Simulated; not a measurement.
Lr72+, configuration [Ar] 3d10 4s2 4p1.

All-electron calculation, Dirac Kohn-Sham, exchange-only PBE, spin-unpolarised, spherical densities, finite nucleus; open shells fill j = l - 1/2 first; Fermi nuclear charge, rms radius 5.95 fm (estimated from 0.836 A^(1/3) + 0.57 fm). Program: a radial shooting solver on a logarithmic mesh with Libxc functionals.

Energy parts (eV):
total: -892693.05
kinetic: 1212051.63
electron-nucleus: -2222600.70
Hartree: 128577.12
exchange: -10721.10

Orbitals (lengths in bohr, moments of r in powers of bohr; <r^-3> diverges for s and p1/2; r(max) is where P^2 peaks):
orbital	occ.	eigenvalue (eV)	<1/r>	<r^-3>	r(max)
1s1/2	2	-158241.6	152.6	-	0.006496
2s1/2	2	-34839.78	39.81	-	0.04041
2p1/2	2	-33969.09	39.95	-	0.02768
2p3/2	4	-27106.39	26.08	54030	0.03813
3s1/2	2	-12467.14	14.52	-	0.1141
3p1/2	2	-12072.76	14.46	-	0.1045
3p3/2	4	-10375.90	10.77	14850	0.1243
3d3/2	4	-9783.994	10.64	2681	0.09431
3d5/2	6	-9459.190	9.994	1918	0.09933
4s1/2	2	-6172.690	6.976	-	0.2396
4p1/2	1	-5996.209	6.910	-	0.2331
4p3/2	0	-5391.574	5.595	5580	0.2631
4d3/2	0	-5136.129	5.478	1027	0.2451
4d5/2	0	-5016.995	5.242	720.2	0.2526
5s1/2	0	-3678.130	4.078	-	0.4186

The highest occupied level is 4p1/2 at -5996.2 eV. For comparison, the ionisation energy in NIST's Atomic Spectra Database is 6030 eV (theoretical). In exact Kohn-Sham theory the highest level is minus the ionisation energy, but local and semilocal functionals leave it too shallow, through self-interaction and a potential that decays too fast; potentials with the right tail come closer. The density falls to 0.001 e/bohr^3 at r = 0.62 bohr.

Beside tabulated values, note that spin-unpolarised runs miss the spin-polarisation part of the exchange energy of open shells.

Run time: the calculation behind this took 0.08 s (wall time) on one thread (processor not recorded).
